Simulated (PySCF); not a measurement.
## What moves σ(S)?

GIAO PBE0/pcSseg-1 on GFN2-xTB geometries (PySCF, gas phase, non-relativistic):

```tsv
SMILES	IAO charge (e) of S	σ(S) (ppm)
OCC[Si@@H](O)[SiH2]S	-0.319	814.8
O[Si@@H](CO[SiH3])[SiH2]S	-0.316	819.2
CC#CC[Si@@H](O)[SiH2]S	-0.345	801.7
O[Si@H](CC[SiH3])[SiH2]S	-0.349	800.5
O[Si@@H](Cc1ccco1)[SiH2]S	-0.325	809.9
C[Si@H](O)[SiH2]S	-0.330	803.1
CC(C)OC[Si@H](O)[SiH2]S	-0.319	814.8
O=COC[Si@H](O)[SiH2]S	-0.352	798.9
CC(C)C[Si@@H](O)[SiH2]S	-0.345	793.2
CC(=O)C[Si@H](O)[SiH2]S	-0.346	797.3
O=C(O)C[Si@H](O)[SiH2]S	-0.340	801.8
```

(1) Fit σ(S) as a line in the IAO charge of S. How well does it hold?

(2) A further member, `C=CC[Si@@H](O)[SiH2]S`, has x = -0.345. What does the line predict, and what does the calculation give?

Answers

(1) σ = 995.8 + 569.4 x, with x in e; correlation +0.92, rms deviation 3.1 ppm, largest 6.2 ppm at `CC(C)C[Si@@H](O)[SiH2]S`. A charge says how many electrons sit at the atom, not how easily they circulate, so such a line holds only within like compounds.

(2) The line gives 799.4 ppm; the calculation 802.3 ppm, a difference of 2.9 ppm, within the usual scatter of the fit.

Time and hardware: 12 timed runs behind this (PBE0/pcSseg-1 NMR shielding; inputs of 13 to 23 atoms) took 26 s to 1.8 min of wall time each (median 74 s), on one thread of Arm Neoverse N1 or Arm Neoverse V1. The hosts were shared, so the times are rough.
